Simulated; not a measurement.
`[CH3][Sn]([F])([F])[F]` + dimethylamine → `C[N](C)[Sn]([F])([F])[F]` + CH₄ at 400 K and 1 bar (ligand exchange at the Sn–C bond).

Gas-phase electronic energies from the program, PBE0-D4/def2-TZVP geometries. CBS: MP2 limit from def2 TZ/QZ plus the TZ coupled-cluster correction, frozen cores. This one scheme is used for every species. def2 core potentials past Kr. For Sn outer-core shells are correlated without core-valence functions, which leaves a few kJ/mol of doubt a bond. Each species was taken in one conformer, which may not be the lowest.

| species | CCSD(T)/CBS energy (Eh) | H − E (kJ/mol) | S (J/(mol·K)) |
| --- | --- | --- | --- |
| `[CH3][Sn]([F])([F])[F]` | -553.37465 | 144.7 | 400.1 |
| `CNC` | -135.00321 | 264.6 | 293.2 |
| `C[N](C)[Sn]([F])([F])[F]` | -647.91583 | 275.8 | 473.3 |
| CH₄ | -40.46206 | 131.3 | 197.2 |

H − E and S are ideal-gas, rigid-rotor, harmonic terms from PBE0-D4/def2-TZVP, for one conformer and one mirror image of each species. 1 Eh = 2625.50 kJ/mol, R = 8.31446 J/(mol·K).

**Question.** By hand: ΔE, ΔH, ΔS and ΔG.

**Answer.** ΔE = (-647.91583) + (-40.46206) − (-553.37465) − (-135.00321) = -0.00003 Eh = -0.1 kJ/mol. Δ(H − E) = 275.8 + 131.3 − 144.7 − 264.6 = -2.2, so ΔH = -2.3 kJ/mol. ΔS = 473.3 + 197.2 − 400.1 − 293.2 = -22.8 J/(mol·K). ΔG = -2.3 − 400 × (-22.8)/1000 = 6.8 kJ/mol.

**Question.** By hand: the equilibrium constant, and the temperature at which ΔG would vanish if ΔH and ΔS stayed fixed.

**Answer.** log₁₀ K = −ΔG/(RT ln 10) = -0.9. ΔG = 0 at ΔH/ΔS = 101 K, though so small a ΔH makes that figure unsure.

TΔS isn't small against ΔH here. A doubt of 5 kJ/mol in ΔE shifts log₁₀ K by 0.7 here. Other conformers and mirror images would add mixing entropy, several J/(mol·K) or more a flexible species. Modes under 60 cm⁻¹, often nearly free rotors, make the harmonic entropy too high. These are equilibria of isolated gas molecules and say nothing of rates. Largest T1 diagnostic: 0.014 (customary marks: 0.02 for closed shells, 0.045 for open ones).

Wall-clock times of runs on species here (5 to 13 atoms): PBE0-D4/def2-TZVP relaxation (4 runs), 0.85 to 23 s each on 2 to 4 threads, plus one NVIDIA H100 GPU for one of the runs; PBE0-D4/def2-TZVP vibrational analysis (4 runs), 1.7 s to 1.9 min each on 2 to 4 threads, plus one NVIDIA H100 GPU for one of the runs. The processor was AMD EPYC 7R13 (where recorded). Some hosts and some GPUs were shared with other jobs. The program was a development build.
